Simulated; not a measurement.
`[GaH2][CH2][GeH3]` + ethanol → `OC[CH2][GaH2]` + `[CH3][GeH3]` at 298.15 K and 1 bar (formal exchange of groups at a Ga–C bond).

Isolated molecules relaxed with PBE0-D4/def2-TZVP; ΔE leaves out vibrations. CCSD(T)/CBS is the MP2 limit (def2-TZVPP, def2-QZVPP) plus CCSD(T) − MP2 in def2-TZVPP, frozen cores. For Ga, Ge outer-core shells are correlated without core-valence functions, which leaves a few kJ/mol of doubt a bond. Scalar relativity is left out up to krypton. Each species was taken in one conformer, which may not be the lowest. Close contacts that the SMILES don't draw, and that count in the energies: Ga···O 2.21 Å in `OC[CH2][GaH2]`.

```
            species  CCSD(T)/CBS energy (Eh)  H − E (kJ/mol)  S (J/(mol·K))
`[GaH2][CH2][GeH3]`              -4042.29238           185.0          352.5
              `CCO`               -154.88256           224.2          269.4
    `OC[CH2][GaH2]`              -2079.41289           238.3          322.0
      `[CH3][GeH3]`              -2117.76728           170.1          269.4
```

H − E and S are ideal-gas, rigid-rotor, harmonic terms from PBE0-D4/def2-TZVP, for one conformer and one mirror image of each species. 1 Eh = 2625.50 kJ/mol, R = 8.31446 J/(mol·K).

**Question.** By hand: ΔE, ΔH, ΔS and ΔG.

**Answer.** ΔE = (-2079.41289) + (-2117.76728) − (-4042.29238) − (-154.88256) = -0.00523 Eh = -13.7 kJ/mol. Δ(H − E) = 238.3 + 170.1 − 185.0 − 224.2 = -0.8, so ΔH = -14.5 kJ/mol. ΔS = 322.0 + 269.4 − 352.5 − 269.4 = -30.5 J/(mol·K). ΔG = -14.5 − 298.15 × (-30.5)/1000 = -5.4 kJ/mol.

**Question.** By hand: the equilibrium constant, and the temperature at which ΔG would vanish if ΔH and ΔS stayed fixed.

**Answer.** log₁₀ K = −ΔG/(RT ln 10) = 0.9. ΔG = 0 at ΔH/ΔS = 475 K.

TΔS isn't small against ΔH here. The sign of ΔG lies within the doubt. A doubt of 5 kJ/mol in ΔE shifts log₁₀ K by 0.9 here. Other conformers and mirror images would add mixing entropy, several J/(mol·K) or more a flexible species. These are equilibria of isolated gas molecules and say nothing of rates. Largest T1 diagnostic: 0.012 (customary marks: 0.02 for closed shells, 0.045 for open ones).

Wall-clock times of runs on species here (8 to 11 atoms): PBE0-D4/def2-TZVPP single point (4 runs), 1.1 to 2.8 s each; MP2/def2-QZVPP single point (4 runs), 7.5 to 22 s each; PBE0-D4/def2-TZVP relaxation (4 runs), 9.5 to 27 s each; CCSD(T)/def2-TZVPP single point (4 runs), 30 to 96 s each; PBE0-D4/def2-TZVP vibrational analysis (4 runs), 45 s to 1.8 min each. They ran on 2 to 4 threads of AMD EPYC 9R45 or Intel Xeon Platinum 8488C (where recorded). Some hosts were shared with other jobs. The program was a development build.
